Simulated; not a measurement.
Values are calculated unless marked as measured or tabulated.
Species: Pb3+. Configuration: [Xe] 4f14 5d10 6s1 (the NIST ground configuration). Level of theory: scalar-relativistic Kohn-Sham, LDA (Slater exchange, VWN5 correlation), spin-polarised, spherical densities, point nucleus; open shells are filled with parallel spins first (spin-orbit coupling, left out, can overturn this in heavy ions) (a radial shooting solver on a logarithmic mesh with Libxc functionals).

Normalised radial functions P(r) = r R(r), r in bohr:

```
   r/bohr * 4f down, o 5d down, + 6s down (the largest magnitude, 1.5, reaches the edge; | marks zero, & curves that meet)
0.0008222                             &+
 0.001277                             &+
 0.001982                             &+
 0.003103                             &+
 0.004817                             & +
  0.00748                             & +
  0.01161                             &+
  0.01803                             &
  0.02823                           + *o
  0.04383                          +  |* o
  0.06805                            +| *  o
   0.1057                             |  +  &
   0.1654                             | &            *
   0.2568                      o  +   |                        *
   0.3987                      o    + |                          *
   0.6191                             |     o+          *
    0.969                             |+     *          o
    1.505                +            |*            o
    2.336                +            *    o
    3.627                         +   *o
    5.677                             &
```

4f down: eigenvalue -162.14 eV, 0 radial nodes, <r> = 0.454 bohr, 90 % of the charge inside 0.720 bohr. 5d down: eigenvalue -49.507 eV, 2 radial nodes at r = 0.183, 0.523 bohr, <r> = 1.27 bohr, 90 % of the charge inside 1.91 bohr. 6s down (empty): eigenvalue -37.486 eV, 5 radial nodes at r = 0.0187, 0.0753, 0.194, 0.436, 1.01 bohr, <r> = 2.08 bohr, 90 % of the charge inside 2.98 bohr.

Run time: the calculation behind this took 0.33 s (wall time) on one thread (processor not recorded).
